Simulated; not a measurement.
Results at the PBE0-D4/def2-TZVP geometry: LUMO energy (PBE/def2-TZVPP) -2.02 eV; size of the dipole moment (ωB97M-V/def2-TZVPP) 2.13 D; ideal-gas entropy at 298 K and 1 bar (rigid rotor, harmonic PBE0-D4/def2-TZVP) 306 J/(mol·K).

Each molecule was computed in one conformer, which needn't be the lowest.

Which molecule gave them?
A. `CC(F)=C=N`
B. `C=NC(=C)F`
C. `O=[C]1[O][Al]1[F]`
D. `[F][In]1[CH2][CH2]1`

A. The others give `C=NC(=C)F`: -2.56, 0.74, 296; `[F][In]1[CH2][CH2]1`: -2.90, 1.55, 331; `O=[C]1[O][Al]1[F]`: -3.10, 3.02, 308.

Wall-clock times of runs on species here: PBE0-D4/def2-TZVP vibrational analysis (4 runs), 49 s to 3.1 min each. They ran on 2 threads of Arm Neoverse V2 or Intel Xeon Platinum 8259CL. Shared hosts; development build.
